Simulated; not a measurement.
MoO2(CH3)2 (C2H6MoO2), relaxed as a singlet with RKS r2SCAN-D4/def2-SVP, starting from the GFN2-xTB geometry. Force threshold 0.02 eV/Å.

In the def2 sets Mo takes a core potential; there is no spin–orbit coupling. The relaxation made no stability test and no search for a lower SCF solution.

Start:

```tsv
atom	x (Å)	y (Å)	z (Å)
Mo1	-0.3345	-0.5208	-0.7715
O2	0.6287	-1.7393	-1.2850
O3	-1.7817	-0.0533	-1.3745
C4	0.8925	1.2232	-0.7767
H5	1.2821	1.5448	-1.7503
H6	1.7800	1.0493	-0.1402
H7	0.3495	2.0915	-0.3663
C8	-0.6623	-0.8664	1.3069
H9	-1.0622	0.0546	1.7706
H10	0.2793	-1.1209	1.8226
H11	-1.3715	-1.6626	1.5644
```

```csv
step,energy (eV),largest force component (eV/Å),SCF passes
1,-8116.4281,6.493,22
2,-8117.1060,0.647,27
3,-8117.1579,0.630,28
4,-8117.1667,0.215,22
5,-8117.1677,0.011,23
```

Force components are those of the run's own axes.

End:

Cartesian coordinates in Å:
```
Mo -0.268 -0.416 -0.617
O 0.529 -1.724 -1.323
O -1.722 -0.125 -1.422
C 0.948 1.282 -0.796
H 1.219 1.499 -1.842
H 1.876 1.107 -0.223
H 0.410 2.154 -0.382
C -0.694 -0.889 1.380
H -1.163 -0.007 1.853
H 0.249 -1.136 1.899
H -1.383 -1.744 1.474
```

By distances, no bond broke or formed. The bond that changes most is Mo1–O3, from 1.64 to 1.69 Å (atoms count from 1).

No frequencies were taken in this run, so the end may be a saddle point.

It took 10 s on 4 threads of Arm Neoverse V2 on a shared host.
